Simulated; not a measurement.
Ideal-gas functions of CH$_{5}$FGeO (`[CH3][GeH]([OH])[F]`) at 400 K and 1 bar, from a frequency run at PBE0-D4/def2-TZVP.

Molar mass 124.66 g/mol, point group C1 (symmetry number 1), electronic degeneracy 1, moments of inertia 90.972, 97.486, 152.603 u Å². Harmonic wavenumbers (cm⁻¹, unscaled): 90, 178, 201, 226, 277, 630, 663, 689, 721, 740, 823, 849, 925, 1271, 1448, 1449, 2153, 3071, 3166, 3170, 3900.

Use S(trans) = R[1.5 ln M + 2.5 ln T − 1.1517]; rotational temperatures θ = 24.2544 K / I; S(rot) = R[ln(√π/σ · √(T³/θAθBθC)) + 1.5]; for each mode x = 1.438777 ν̃/T, S = R[x/(eˣ − 1) − ln(1 − e⁻ˣ)] and H = RT x/(eˣ − 1); 1 cm⁻¹ = 0.0119627 kJ/mol; R = 8.31446 J/(mol·K).

**Question.** By hand: the entropy, in J/(mol·K).

**Answer.** Translation 175.1. Rotation: θ = 0.2666, 0.2488, 0.1589 K, giving 110.9. Vibration, mode by mode: 17.73, 12.16, 11.19, 10.26, 8.68, 3.09, 2.82, 2.62, 2.39, 2.26, 1.79, 1.66, 1.33, 0.48, 0.28, 0.28, 0.03, 0.00, 0.00, 0.00, 0.00, in all 79.1. Electronic 0.0. Sum 365.1 J/(mol·K).

**Question.** By hand: H − E and G − E in kJ/mol, counted from the electronic energy.

**Answer.** Zero-point energy ½ × 26640 × 0.0119627 = 159.3; thermal vibration 17.2; translation, rotation and pV give 4 RT = 13.3. H − E = 189.8 kJ/mol, and G − E = 189.8 − 400 × 365.1/1000 = 43.8 kJ/mol.

Vibration gives 22 % of the entropy, 17.7 J/(mol·K) of it from the mode under 150 cm⁻¹: soft modes count most, and the harmonic formula is weakest for them. The sum counts one conformer and one mirror image; others add a mixing term.

Wall-clock times of runs on this molecule (9 atoms): PBE0-D4/def2-TZVP relaxation, 28 s; PBE0-D4/def2-TZVP vibrational analysis, 86 s. They ran on 4 threads of Arm Neoverse V1. The hosts were shared with other jobs. The program was a development build.
